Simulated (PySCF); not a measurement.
# Spinor energies of Fm⁷⁴⁺ (fermium, charge +74)

Start: [Ar] 3d8; 3d3/2 filled at m_j = -3/2, -1/2, +1/2, +3/2; 3d5/2 filled at m_j = -1/2, +1/2, +3/2, +5/2. Calculated with PySCF 2.14 in an uncontracted even-tempered set (15 s from 28 bohr⁻², ratio 2.8; 13 p from 37 bohr⁻², ratio 2.8; 8 d from 37 bohr⁻², ratio 2.8; 3 f from 130 bohr⁻², ratio 3): generalised Hartree-Fock with the X2C-1e Hamiltonian and a Gaussian nucleus; one run each with spin-orbit coupling (SO) switched off, then screened by Boettger's factors.

```json
{"spinor shell": "1s1/2", "electrons": "2", "ε, spin-free (eV)": "-148470.1", "ε, screened SO (eV)": "-148334.8", "weight of nominal j (screened SO)": "1.000", "rms radius, screened SO (bohr)": "0.0133"}
{"spinor shell": "2s1/2", "electrons": "2", "ε, spin-free (eV)": "-33214.9", "ε, screened SO (eV)": "-33170.6", "weight of nominal j (screened SO)": "1.000", "rms radius, screened SO (bohr)": "0.0541"}
{"spinor shell": "2p1/2", "electrons": "2", "ε, spin-free (eV)": "-27856.4", "ε, screened SO (eV)": "-32279.9", "weight of nominal j (screened SO)": "1.000", "rms radius, screened SO (bohr)": "0.0449"}
{"spinor shell": "2p3/2", "electrons": "4", "ε, spin-free (eV)": "-27856.4", "ε, screened SO (eV)": "-26388.6", "weight of nominal j (screened SO)": "1.000", "rms radius, screened SO (bohr)": "0.0554"}
{"spinor shell": "3s1/2", "electrons": "2", "ε, spin-free (eV)": "-12299.6", "ε, screened SO (eV)": "-12286.6", "weight of nominal j (screened SO)": "1.000", "rms radius, screened SO (bohr)": "0.136"}
{"spinor shell": "3p1/2", "electrons": "2", "ε, spin-free (eV)": "-10786.5", "ε, screened SO (eV)": "-11909.3", "weight of nominal j (screened SO)": "1.000", "rms radius, screened SO (bohr)": "0.128"}
{"spinor shell": "3p3/2", "electrons": "4", "ε, spin-free (eV)": "-10786.5", "ε, screened SO (eV)": "-10399.8", "weight of nominal j (screened SO)": "1.000", "rms radius, screened SO (bohr)": "0.148"}
{"spinor shell": "3d3/2", "electrons": "4", "ε, spin-free (eV)": "-9708.0", "ε, screened SO (eV)": "-9879.2", "weight of nominal j (screened SO)": "0.999", "rms radius, screened SO (bohr)": "0.126"}
{"spinor shell": "3d5/2", "electrons": "4", "ε, spin-free (eV)": "-9708.0", "ε, screened SO (eV)": "-9586.4", "weight of nominal j (screened SO)": "1.000", "rms radius, screened SO (bohr)": "0.130"}
```

```tsv
quantity	spin-free	screened SO
E (hartree)	-28985.84142	-29140.72830
M_J	4	4
⟨J²⟩	20.000	20.000
⟨L²⟩	12.000	13.630
⟨S²⟩	2.000	1.908
```

Each row is a mean over spinors that exchange with the open shell spreads, by up to 53.570 eV (3p3/2).

Breit and QED terms are absent; they matter most for the inner s and p1/2 levels.

Densities and radii are taken from the X2C orbitals without a picture-change correction, which distorts them close to the nucleus.

Without spin-orbit coupling the j labels of p, d and f shells carry no meaning; the spin-free column gives the mean over the occupied spinors of each nl shell.

Of two timed runs behind this, the shorter took 6.8 s of wall time and the longer 13 s, on one thread of Arm Neoverse V1. The hosts were shared with other jobs, which can slow a run. Work shared with other runs, such as the integrals, isn't counted.
